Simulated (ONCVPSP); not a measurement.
Before and after: ONCV potential for protactinium

```
Element                 : Pa
Generator               : ONCVPSP 4.0.1
Type                    : optimised norm-conserving Vanderbilt (ONCV)
Functional              : LDA (Perdew-Zunger)
Relativity              : scalar-relativistic
Frozen core             : [Xe] 4f14 5d10
Valence charge          : 13
Reference configuration : 5f2 6s2 6p6 6d1 7s2
Partial waves           : 6s+7s: rc 2.80 bohr, ncon 4, nbas 7, qcut 3.9 1/bohr, 2 projectors; 6p: rc 2.25 bohr, ncon 3, nbas 6, qcut 6.4 1/bohr, 2 projectors, debl 0.5 Ha; 6d: rc 3.10 bohr, ncon 4, nbas 8, qcut 3.2 1/bohr, 2 projectors, debl 2.8 Ha; 5f: rc 1.80 bohr, ncon 4, nbas 8, qcut 9.1 1/bohr, 2 projectors, debl 2.8 Ha
Local potential         : polynomial inside 1.25 bohr (lpopt 5, dvloc0 1 Ha)
Core correction         : polynomial model core, fcfact 0.15
```

In the p channel the program set the typed energies aside and used -0.828, 0.250 Ha.

All-electron outer shells of the reference configuration (LDA (Perdew-Zunger), scalar-relativistic, ld1.x):

```csv
shell,level (eV),outermost node (bohr),outermost maximum (bohr)
5d,-93.14,0.43,0.82
6s,-45.90,0.80,1.39
6p,-22.53,0.91,1.65
7s,-4.33,1.79,3.54
6d,-2.51,1.10,2.49
5f,-2.50,0.45,1.11
```

Change: all radii but the core radius scaled by about 0.91 (s 2.54, p 2.04, d 2.82, f 1.64 bohr); local potential polynomial inside 1.14 bohr (lpopt 5, dvloc0 1 Ha).

Cutoffs: the cutoffs (Ha) at which the residual kinetic energy of the hardest occupied pseudo-wave falls to 1 and 0.1 mHa per electron; they do not see the model core or the augmentation charge, which bear on the density cutoff. Errors are all-electron minus pseudo energies relative to the spin-unpolarised reference configuration.

How do hardness, ghosts and transferability respond?

The potential gets neither clearly harder nor softer (33 Ha and 37 Ha → 36 Ha and 40 Ha); the bound ghosts move from s to p, s; the lowest positive-energy flag moves from p at 3.2 eV to d at 74.3 eV; of the 3 tests that both files solve, the error grows in 1 and shrinks in 0 by more than 15 % and 0.3 meV (median size 17.0 → 15.1 meV).

```tsv
quantity	base	changed
cutoff, loose	33 Ha	36 Ha
cutoff, tight	37 Ha	40 Ha
loose cutoff by channel	s 5.2 Ha, p 13 Ha, d 4.2 Ha, f 33 Ha	s 6.3 Ha, p 14 Ha, d 4.3 Ha, f 36 Ha
bound ghosts	s	s, p
GHOST(+) flags under 300 eV	p at 3.2 eV, d at 102.3 eV	d at 74.3 eV
tests with a reliable result	3 of 4	3 of 4
error for 5f2 6s2 6p6 6d1 7s1, meV [ΔE 6.81 eV]	-4.7	-4.4
error for 5f2 6s2 6p6 6d1 7s0, meV [ΔE 18.92 eV]	-17	-15
error for 5f1 6s2 6p6 6d2 7s1, meV [ΔE 8.29 eV]	-21	-45
rms error of d²Exc/dni dnj with the model core, mHa	1.48	1.37
```

 A true bound ghost makes a file unfit for plane-wave use even where its test errors are small: the radial tests pick states by their node count and pass the ghost by.

Cost: two timed runs behind this took 4.9 s of wall time each, on one thread (processor not recorded).
